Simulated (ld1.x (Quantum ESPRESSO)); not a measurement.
Logarithmic derivatives: Po (Z = 84), TM semilocal

Po, norm-conserving Troullier–Martins (semilocal form), made with ld1.x (Quantum ESPRESSO) 7.5 (PBEsol, non-relativistic). Core [Xe] 4f14, reference 5d10 6s2 6p3 (charge +1). Waves: 6s (bound): rc 1.75 bohr; 6p (bound): rc 2.45 bohr; 5d (bound): rc 1.10 bohr. Local part: the d channel. Core correction: none.

The phase is arctan(r·u′/u) with u = r·R(r), unwrapped; energies in Ry, scanned from -5 to 5 Ry. A pole is an energy at which the radial function vanishes at the test radius. The pseudo phase is shifted by a multiple of π to meet the all-electron one at the reference energy, and phase errors are pseudo minus all-electron; the curves can meet again beyond the range given. Levels narrower than the energy grid can be missing from the lists of poles.

Question: For each channel, where are the poles, and over which energies does the pseudopotential scatter like the atom?

Answer:

```tsv
channel	radius (bohr)	reference energy (Ry)	poles, all-electron	poles, pseudo	unbroken range about the reference energy with phases within 0.05 rad	phase error 1 Ry above the reference energy (rad)
s	2.65	-1.54	-0.23	-0.28, 4.14	below 1.1	-0.005
p	2.65	-0.96	0.95	0.87	below 2.6	-0.005
d	2.65	-3.38	-3.32, 3.32	-3.32, 3.28	the whole range	-0.000
```

Phases in the s channel:

```csv
E (Ry),all-electron,pseudo
-5.00,1.350,1.349
-4.74,1.339,1.338
-4.48,1.326,1.325
-4.22,1.310,1.309
-3.96,1.291,1.289
-3.70,1.267,1.265
-3.44,1.236,1.234
-3.18,1.195,1.192
-2.92,1.135,1.131
-2.66,1.041,1.037
-2.40,0.876,0.871
-2.14,0.538,0.531
-1.88,-0.146,-0.151
-1.62,-0.837,-0.837
-1.36,-1.181,-1.181
-1.10,-1.349,-1.351
-0.84,-1.446,-1.450
-0.58,-1.510,-1.515
-0.32,-1.556,-1.564
-0.06,-1.593,-1.603
0.20,-1.624,-1.638
0.46,-1.652,-1.671
0.72,-1.678,-1.704
0.98,-1.704,-1.742
1.24,-1.730,-1.788
1.50,-1.760,-1.850
1.76,-1.794,-1.946
2.02,-1.834,-2.128
2.28,-1.885,-2.578
2.54,-1.953,-3.567
2.80,-2.051,-4.195
3.06,-2.204,-4.431
3.32,-2.462,-4.547
3.58,-2.902,-4.617
3.84,-3.465,-4.667
4.10,-3.897,-4.706
4.36,-4.149,-4.740
4.62,-4.297,-4.773
4.88,-4.392,-4.806
```

Timing: the run behind this took 2.5 s on one thread (processor not recorded).
